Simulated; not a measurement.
All-electron atom: Fl in [Rn] 5f14 6d10 7s2 7p2 (a chosen configuration; the ground configuration is not known).

All-electron calculation, non-relativistic Kohn-Sham, PBE, spin-polarised, spherical densities, point nucleus; open shells are filled with parallel spins first (spin-orbit coupling, left out, can overturn this in heavy ions); relativity is left out, which matters for an element this heavy. Program: a radial shooting solver on a logarithmic mesh with Libxc functionals.

Energy parts (eV):
part                       energy
total                 -1161843.39
kinetic                1161657.68
electron-nucleus      -2752203.54
Hartree                 445502.19
exchange-correlation    -16799.72

Orbitals (lengths in bohr, moments of r in powers of bohr; <r^-3> diverges for s and p1/2):
| orbital | occ. | eigenvalue (eV) | <r> | <1/r> | <r^4> | <r^-3> |
|---|---|---|---|---|---|---|
| 1s up | 1 | -156798.6 | 0.01325 | 113.4 | 1.380e-07 | - |
| 1s down | 1 | -156798.6 | 0.01325 | 113.4 | 1.380e-07 | - |
| 2s up | 1 | -28417.53 | 0.05501 | 27.14 | 0.00002087 | - |
| 2s down | 1 | -28417.52 | 0.05501 | 27.14 | 0.00002087 | - |
| 2p up | 3 | -27685.72 | 0.04628 | 27.20 | 0.00001278 | 54910 |
| 2p down | 3 | -27685.71 | 0.04628 | 27.20 | 0.00001278 | 54910 |
| 3s up | 1 | -7709.166 | 0.1348 | 10.89 | 0.0006285 | - |
| 3s down | 1 | -7709.162 | 0.1348 | 10.89 | 0.0006285 | - |
| 3p up | 3 | -7333.942 | 0.1272 | 10.87 | 0.0005338 | 13000 |
| 3p down | 3 | -7333.936 | 0.1272 | 10.87 | 0.0005338 | 13000 |
| 3d up | 5 | -6632.240 | 0.1093 | 10.85 | 0.0003262 | 2419 |
| 3d down | 5 | -6632.235 | 0.1093 | 10.85 | 0.0003262 | 2419 |
| 4s up | 1 | -2202.435 | 0.2773 | 5.144 | 0.01044 | - |
| 4s down | 1 | -2202.427 | 0.2773 | 5.144 | 0.01044 | - |
| 4p up | 3 | -2016.390 | 0.2740 | 5.080 | 0.01029 | 3716 |
| 4p down | 3 | -2016.381 | 0.2740 | 5.080 | 0.01029 | 3716 |
| 4d up | 5 | -1666.287 | 0.2648 | 4.960 | 0.009629 | 652.8 |
| 4d down | 5 | -1666.278 | 0.2648 | 4.960 | 0.009629 | 652.8 |
| 4f up | 7 | -1172.279 | 0.2431 | 4.788 | 0.007597 | 186.7 |
| 4f down | 7 | -1172.272 | 0.2431 | 4.788 | 0.007597 | 186.7 |
| 5s up | 1 | -553.0466 | 0.5389 | 2.556 | 0.1443 | - |
| 5s down | 1 | -553.0315 | 0.5389 | 2.556 | 0.1443 | - |
| 5p up | 3 | -470.6425 | 0.5504 | 2.476 | 0.1605 | 1063 |
| 5p down | 3 | -470.6264 | 0.5504 | 2.476 | 0.1605 | 1063 |
| 5d up | 5 | -320.2944 | 0.5775 | 2.307 | 0.2053 | 168.6 |
| 5d down | 5 | -320.2758 | 0.5775 | 2.307 | 0.2053 | 168.6 |
| 5f up | 7 | -126.0320 | 0.6461 | 1.992 | 0.3714 | 37.57 |
| 5f down | 7 | -126.0071 | 0.6460 | 1.993 | 0.3713 | 37.57 |
| 6s up | 1 | -96.0846 | 1.111 | 1.178 | 2.639 | - |
| 6s down | 1 | -96.0391 | 1.111 | 1.178 | 2.634 | - |
| 6p up | 3 | -67.8726 | 1.196 | 1.088 | 3.666 | 218.3 |
| 6p down | 3 | -67.8211 | 1.195 | 1.088 | 3.648 | 218.4 |
| 6d up | 5 | -22.8612 | 1.491 | 0.8644 | 10.38 | 23.83 |
| 6d down | 5 | -22.7091 | 1.482 | 0.8684 | 9.988 | 24.05 |
| 7s up | 1 | -8.9044 | 2.908 | 0.4276 | 138.6 | - |
| 7s down | 1 | -7.9010 | 2.884 | 0.4334 | 136.8 | - |
| 7p up | 2 | -3.9792 | 3.650 | 0.3389 | 382.5 | 16.25 |
| 7p down | 0 | -2.8969 | 3.703 | 0.3369 | 425.2 | 16.35 |

The highest occupied level is 7p up at -3.979 eV. The density falls to 0.001 e/bohr^3 at r = 5.10 bohr. The electron density at the nucleus is 1.077e+06 e/bohr^3. The spin density at the nucleus is -1.438 e/bohr^3 (1s -0.042, 2s 0.007, 3s 0.012, 4s 0.002, 5s 0.003, 6s 0.019, 7s -1.439). Summed over all electrons, <r^2> = 102.9 bohr^2, which gives a Langevin (diamagnetic) susceptibility term of -81.5 x 10^-6 cm^3/mol. Spin moment in Bohr magnetons: 2.

Run time: the calculation behind this took 0.39 s on one thread (processor not recorded).
